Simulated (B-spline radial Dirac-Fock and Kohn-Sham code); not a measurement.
# At⁺: non-radiative channels of the 4p1/2 vacancy

System: astatine as At⁺, [Xe] 4f14 5d10 6s2 6p4.

These are calculated numbers from a radial B-spline solver; the model is one-electron (LDA, Dirac) transition rates at Dirac-Fock energies. Kinetic energies are configuration averages from the vacuum level; the two-hole energies are estimated from single-hole states.

| transition | kinetic energy (eV) | width (meV) | share (%) |
| --- | --- | --- | --- |
| N2-N3O4 | 71.40 | 141 | 1.1 |
| N2-N3O5 | 75.80 | 232 | 1.8 |
| N2-N4N6 | 121.0 | 1760 | 13.4 |
| N2-N4N7 | 124.3 | 3900 | 29.5 |
| N2-N4O1 | 135.5 | 692 | 5.2 |
| N2-N5N6 | 145.8 | 660 | 5.0 |
| N2-N5N7 | 154.3 | 176 | 1.3 |
| N2-N4O2 | 188.6 | 542 | 4.1 |
| N2-N5O2 | 215.7 | 451 | 3.4 |
| N2-N4O3 | – | 759 | 5.8 |
| N2-N4O4 | 298.8 | 390 | 3.0 |
| N2-N4O5 | 302.7 | 616 | 4.7 |
| N2-N6N7 | 449.8 | 257 | 2.0 |
| N2-N6O2 | 514.1 | 356 | 2.7 |
| N2-N7O2 | 520.2 | 555 | 4.2 |
| N2-N7O4 | 630.3 | 199 | 1.5 |

A dash stands for an energy that rests on an unreliable hole state.

Coster-Kronig rates are the weakest part of this model and often come out 1.5 to 2.5 times too large. Super-Coster-Kronig decay this fast strains the one-particle picture, and such widths tend to come out too large. The listed channels hold 89 % of the non-radiative rate. Summed by principal shells, of 13.2 eV in all: NNN 51.6 %, NNO 42.7 %, NNP 3.3 %, NOO 2.1 %, NOP 0.3 %.
